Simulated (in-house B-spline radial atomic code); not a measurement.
RPA and G0W0 for the astatine ion At²⁺, [Xe] 4f14 5d10 6s2 6p3, highest spin, as one setting changes: the radius of a hard wall (bohr). Start: PBE. A dash marks a level of low quasi-particle weight. Computed with a B-spline radial code for spherical atoms: all electrons, scalar-relativistic (spin-free one-electron X2C), finite nucleus, each spin shell either full or empty, empty states to l = 9 with an (l + 1/2)⁻⁴ tail; G0W0 by contour deformation at full frequency.

Without the two-electron picture change, the correlation of inner shells comes somewhat too large for so heavy an element.

Spin-orbit coupling, left out, splits p levels strongly here.

```tsv
radius of a hard wall (bohr)	mean-field level (eV)	G0W0 level (eV)	RPA correlation (Eh)
2.5	14.080	6p up 6.682	-7.6182
3	-8.094	6p up -14.766	-7.5533
3.5	-16.989	6p up -23.091	-7.5194
4	-20.868	6p up -26.567	-7.501
5	?	?	?
6	-23.961	6p up -28.991	-7.4827
8	?	?	?
12	-24.075	6p up -29.013	-7.4786
```

(1) What belongs in the row for 8?

(2) What belongs in the row for 5?

Answers

(1) mean-field level (eV): -24.073; G0W0 level (eV): 6p up -29.017; RPA correlation (Eh): -7.4803.

(2) mean-field level (eV): -23.435; G0W0 level (eV): 6p up -28.665; RPA correlation (Eh): -7.4866.

Time and hardware: 7 timed runs behind this took 7.1 to 8.9 s of wall time each (median 7.6 s), on one thread (processor not recorded).
